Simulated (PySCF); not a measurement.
C$_{2}$H$_{7}$O, charge +1, singlet, geometry from GFN2-xTB; PySCF with CCSD/6-31G.

This input is right and runs as meant.

Here is a job for PySCF.
```python
from pyscf import gto, scf, cc

mol = gto.M(
    atom='''
C     1.22900215   -0.37604417   -0.00661468
C     0.08246987    0.60103209   -0.00155391
O    -1.18718715   -0.17976873   -0.07214047
H    -1.97465717    0.38511414    0.07508639
H     0.07674269    1.22024625    0.89741563
H     0.08228151    1.22946963   -0.89318817
H     2.16469576    0.17583635   -0.02936964
H     1.23247722   -0.99483360    0.88818561
H     1.19569027   -1.01022081   -0.88852026
H    -1.14856530   -0.91738972    0.57652583
''',
    basis='6-31g',
    charge=1,
    verbose=4,
)

mf = scf.RHF(mol)
mf.kernel()

mycc = cc.CCSD(mf)
mycc.kernel()
print('E(CCSD) = %.10f' % mycc.e_tot)
```

It converges to -154.66417 Eh.

Edit:
```diff
 mf = scf.RHF(mol)
-mf.kernel()
```

Question: Predict the outcome of the edited job.

Answer: The SCF wasn't run ahead of the correlated step. The program accepts it and gives the same energy as the correct input, -154.66417 Eh, so here the slip does no harm.

Edit:
```diff
 mf = scf.RHF(mol)
+mf.max_cycle = 2
 mf.kernel()
```

Question: What happens when this is run?

Answer: max_cycle is too small for the SCF. The run doesn't converge: `SCF not converged.`.

Edit:
```diff
-H     1.19569027   -1.01022081   -0.88852026
+H     1.22400537   -0.47117067   -0.13890052
```

Question: What does the program do after this edit?

Answer: Atom 9 was placed far too close to atom 1. The run ends without an error, but with the wrong result: -144.64865 Eh against -154.66417 Eh for the correct input (10.02 Eh). Signs: nuclear repulsion 106.72 Eh in place of 89.03 Eh.
